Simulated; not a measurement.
Values are calculated unless marked as measured or tabulated.
No74+, configuration [Ar] 3d10. Level of theory: scalar-relativistic Kohn-Sham, PBE, spin-unpolarised, spherical densities, point nucleus (a radial shooting solver on a logarithmic mesh with Libxc functionals).

Normalised radial functions P(r) = r R(r), r in bohr:

```
   r/bohr * 1s (the largest magnitude, 8.1, reaches the edge; | marks zero)
0.0009349 |                          *
  0.00116 |                             *
  0.00144 |                                 *
 0.001787 |                                    *
 0.002218 |                                        *
 0.002753 |                                            *
 0.003389 |                                                *
 0.004207 |                                                   *
 0.005221 |                                                     *
 0.006479 |                                                      *
 0.008042 |                                                     *
 0.009981 |                                                  *
  0.01229 |                                              *
  0.01525 |                                       *
  0.01893 |                               *
  0.02349 |                      *
  0.02916 |              *
  0.03618 |        *
  0.04455 |   *
  0.05529 | *
  0.06862 |*
  0.08517 *
   0.1057 *
   0.1301 *
   0.1615 *
   0.2005 *
   0.2488 *
   0.3088 *
   0.3832 *
```

1s: eigenvalue -155774 eV, 0 radial nodes, <r> = 0.0116 bohr, 90 % of the charge inside 0.0217 bohr.

Cost: the run behind this took 0.08 s (wall time) on one thread (processor not recorded).
